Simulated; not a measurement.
Start from `C[Si](F)(Cl)Br` and change one atom or group to get `C[Si](O)(F)Cl`.

PBE0-D4/def2-TZVP geometries, multiplicity 1. Each molecule was computed in one conformer, which needn't be the lowest.

Scalar relativity is left out up to krypton.

```json
{"property": "HOMO–LUMO gap (PBE/def2-TZVPP) / eV", "`C[Si](F)(Cl)Br`": "6.73"}
{"property": "HOMO–LUMO gap (B3LYP/def2-TZVPP) / eV", "`C[Si](F)(Cl)Br`": "8.49"}
{"property": "size of the dipole moment (PBE/def2-TZVPP) / D", "`C[Si](F)(Cl)Br`": "2.03"}
{"property": "zero-point energy (PBE0-D4/def2-TZVP) / kJ/mol", "`C[Si](F)(Cl)Br`": "113.6"}
{"property": "HOMO energy (PBE0/def2-TZVPP) / eV", "`C[Si](F)(Cl)Br`": "-8.80"}
{"property": "LUMO energy (ωB97M-V/def2-TZVPP) / eV", "`C[Si](F)(Cl)Br`": "2.15"}
```

(1) What does the change do to each property? (Best estimate.)

Answers

(1) The program gave:
```json
{"property": "HOMO–LUMO gap (PBE/def2-TZVPP) / eV", "`C[Si](O)(F)Cl`": "7.52", "shift": "0.79"}
{"property": "HOMO–LUMO gap (B3LYP/def2-TZVPP) / eV", "`C[Si](O)(F)Cl`": "9.28", "shift": "0.79"}
{"property": "size of the dipole moment (PBE/def2-TZVPP) / D", "`C[Si](O)(F)Cl`": "1.12", "shift": "-0.91"}
{"property": "zero-point energy (PBE0-D4/def2-TZVP) / kJ/mol", "`C[Si](O)(F)Cl`": "147.7", "shift": "34.1"}
{"property": "HOMO energy (PBE0/def2-TZVPP) / eV", "`C[Si](O)(F)Cl`": "-9.27", "shift": "-0.47"}
{"property": "LUMO energy (ωB97M-V/def2-TZVPP) / eV", "`C[Si](O)(F)Cl`": "2.14", "shift": "-0.01"}
```

With PBE0 the HOMO falls by 0.47 eV and the LUMO rises by 0.44 eV, so the gap widens by about 0.91 eV. PBE moves the HOMO by -0.26 eV and ωB97M-V by -0.55 eV. The zero-point energy changes by 34.1 kJ/mol with +3 modes. Dipoles are sizes alone; their direction can turn.

B3LYP here is the variant with VWN-RPA as its local correlation; programs differ in this.

Spin–orbit coupling is left out; it splits and shifts lone-pair levels of the heavy atoms by tenths of an eV.

Positive LUMOs are unbound, so they and the gaps depend on the basis.

Wall times of runs on species here (8 to 9 atoms): PBE0-D4/def2-TZVPP single point (2 runs), 2.7 to 3.9 s each; B97M-V/def2-TZVPP single point (2 runs), 8.5 to 11 s each; wB97M-V/def2-TZVPP single point (2 runs), 10 to 14 s each; PBE0-D4/def2-TZVP relaxation (2 runs), 26 to 30 s each; PBE0-D4/def2-TZVP vibrational analysis (2 runs), 1.8 to 2.5 min each. They ran on 4 threads (processor not recorded). The program was a development build.
